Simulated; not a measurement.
Results of a calculation; reference values are marked as such.
Isoelectronic series with 36 electrons, all held in the configuration [Kr], which need not be the ground one along the series. Code: a radial shooting solver on a logarithmic mesh with Libxc functionals. Model: Dirac Kohn-Sham, PBE, spin-unpolarised, spherical densities, finite nucleus; Fermi nuclear charge, rms radius of each element as measured or else 0.836 A^(1/3) + 0.57 fm. Total energies (hartree) and mean radii <r> (bohr):

ion    E (hartree)   4p3/2   4p1/2
Kr     -2790.45584   1.962   1.914
Nb5+   -3815.18980   1.236   1.212
Pd10+  -5018.03249  0.9415  0.9213
Sb15+  -6402.82805  0.7679  0.7489
Ba20+   -7974.7324  0.6506  0.6319
Pm25+   -9740.0905  0.5651  0.5462
Dy30+  -11706.4859  0.4997  0.4802
Lu35+  -13883.1201  0.4479  0.4276
Os40+  -16281.0342  0.4057  0.3845
Tl45+  -18913.4281  0.3705  0.3483
Rn50+  -21796.0526  0.3408  0.3174
Pa55+  -24949.4618  0.3154  0.2906
Cm60+  -28397.3065  0.2932  0.2670
Md65+  -32170.9997  0.2738  0.2459
Sg70+  -36309.8687  0.2566  0.2269
Rg75+  -40864.8853  0.2413  0.2094
Lv80+  -45904.5561  0.2275  0.1933

Timing: 17 timed runs behind this needed 0.12 to 0.14 s of wall time each (median 0.13 s), on one thread (processor not recorded).
